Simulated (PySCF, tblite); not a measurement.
Isomers of C4H7ClSi, one GFN2-xTB conformer each. Single-point energies are computed at PBE0/pcSseg-1 (PySCF, gas phase, no added dispersion term), electronic only.

```tsv
SMILES	GFN2-xTB relative energy (kJ/mol)
[SiH3][C@@H]1C=C(Cl)C1	96.8
Cl[C@H]1C=CC[SiH2]1	58.1
C[C@@H]1C=C1[SiH2]Cl	86.4
Cl[SiH2][C@H]1C=CC1	3.9
[SiH3]CC#CCCl	143.7
C[SiH2]C#CCCl	162.2
C=C1C[SiH](Cl)C1	0.0
[SiH3]C[C@@H]1C=C1Cl	223.6
```

Conformers: `[CH3:1][C@@H:2]1[CH:3]=[C:4]1[SiH2:5][Cl:6]` with C3–C4–Si5–Cl6 -127°; `[Cl:1][SiH2:2][C@H:3]1[CH:4]=[CH:5][CH2:6]1` with Cl1–Si2–C3–C4 -170°; `[SiH3:1][CH2:2][C@@H:3]1[CH:4]=[C:5]1[Cl:6]` with Si1–C2–C3–C4 145°.

**Question.** What does PBE0/pcSseg-1 give for the same structures?

**Answer.** 
```
                SMILES  PBE0/pcSseg-1 E (Eh)  PBE0/pcSseg-1 (kJ/mol)  GFN2-xTB (kJ/mol)  point group
      C=C1C[SiH](Cl)C1            -905.82723                     0.0                0.0           Cs
   Cl[SiH2][C@H]1C=CC1            -905.80510                    58.1                3.9           C1
   Cl[C@H]1C=CC[SiH2]1            -905.79708                    79.2               58.1           C1
  C[C@@H]1C=C1[SiH2]Cl            -905.77934                   125.7               86.4           C1
         C[SiH2]C#CCCl            -905.76166                   172.2              162.2           Cs
[SiH3][C@@H]1C=C(Cl)C1            -905.75418                   191.8               96.8            –
         [SiH3]CC#CCCl            -905.74069                   227.2              143.7           Cs
  [SiH3]C[C@@H]1C=C1Cl            -905.71067                   306.0              223.6           C1
```

Both levels put the same isomer lowest; measured from each level's own lowest isomer, the values differ by up to 95.0 kJ/mol ([SiH3][C@@H]1C=C(Cl)C1: 96.8 against 191.8). As drawn, the lowest has a four-membered ring, which the highest lacks; the highest has a three-membered ring, which the lowest lacks.

**Question.** Which frontier levels, dipoles and rotational constants go with these structures?

**Answer.** 
```csv
SMILES,"HOMO (eV, PBE0/pcSseg-1)",LUMO (eV),dipole (D),"A, B, C (MHz)"
C=C1C[SiH](Cl)C1,-7.25,-0.17,1.13,"6522, 1231, 1174"
Cl[SiH2][C@H]1C=CC1,-7.34,-0.02,1.73,"6246, 1238, 1106"
Cl[C@H]1C=CC[SiH2]1,-7.51,-0.31,2.41,"3785, 1858, 1421"
C[C@@H]1C=C1[SiH2]Cl,-7.48,-0.94,1.77,"3816, 1417, 1097"
C[SiH2]C#CCCl,-8.00,-0.72,1.33,"5443, 773.4, 688.5"
[SiH3][C@@H]1C=C(Cl)C1,-7.02,0.03,1.49,"7253, 1027, 1005"
[SiH3]CC#CCCl,-7.46,-0.21,2.33,"4791, 832.4, 721.5"
[SiH3]C[C@@H]1C=C1Cl,-7.22,-0.15,1.37,"3578, 1327, 1015"
```

**Question.** What happens when harmonic zero-point energies from GFN2-xTB frequencies are added?

**Answer.** 
| SMILES | ZPE (kJ/mol) | electronic (kJ/mol) | with ZPE (kJ/mol) |
| --- | --- | --- | --- |
| C=C1C[SiH](Cl)C1 | 249.4 | 0.0 | 0.0 |
| Cl[SiH2][C@H]1C=CC1 | 244.7 | 58.1 | 53.5 |
| Cl[C@H]1C=CC[SiH2]1 | 244.6 | 79.2 | 74.4 |
| C[C@@H]1C=C1[SiH2]Cl | 240.7 | 125.7 | 117.1 |
| C[SiH2]C#CCCl | 235.7 | 172.2 | 158.5 |
| [SiH3][C@@H]1C=C(Cl)C1 | 236.6 | 191.8 | 179.1 |
| [SiH3]CC#CCCl | 230.6 | 227.2 | 208.5 |
| [SiH3]C[C@@H]1C=C1Cl | 232.4 | 306.0 | 289.1 |

The zero-point energies span 18.8 kJ/mol. The order is unchanged.

Wall-clock times with 13 atoms in the input: PBE0/pcSseg-1 NMR shielding in PySCF (8 runs), 14 to 73 s each. They ran on one thread of various Arm Neoverse and Intel Xeon processors. The hosts were shared with other jobs.
